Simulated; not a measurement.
Sg, configuration [Rn] 5f14 6d3.5 7s2 7p0.5 (fractional occupations, a model configuration). Method: scalar-relativistic Kohn-Sham, Wu-Cohen GGA, spin-unpolarised, spherical densities, finite nucleus; Fermi nuclear charge, rms radius 5.97 fm (estimated from 0.836 A^(1/3) + 0.57 fm); computed with a radial shooting solver on a logarithmic mesh with Libxc functionals.

Normalised radial functions P(r) = r R(r), r in bohr:

```
   r/bohr * 5f, o 6d (the largest magnitude, 1.19, reaches the edge; | marks zero, & curves that meet)
 0.000662                             &
 0.001087                             &
 0.001785                             &
 0.002932                             &
 0.004853                             &
 0.007969                             &
  0.01309                             &
  0.02166                             *o
  0.03557                             |*o
  0.05841                             | *o
  0.09592                             |  o    *
   0.1588                          o  |             *
   0.2607                         o   |         *
   0.4282                *            |    o
   0.7088  *                          |   o
    1.164            *    o           |
    1.911             o          *    |
    3.139                   o        *|
    5.195                          o  *
    8.532                             &
    14.01                             &
```

5f: eigenvalue -31.326 eV, 1 radial node at r = 0.332 bohr, <r> = 0.862 bohr, 90 % of the charge inside 1.33 bohr. 6d: eigenvalue -4.919 eV, 3 radial nodes at r = 0.128, 0.329, 0.801 bohr, <r> = 2.28 bohr, 90 % of the charge inside 3.58 bohr.

The calculation behind this took 0.19 s of wall time on one thread (processor not recorded).
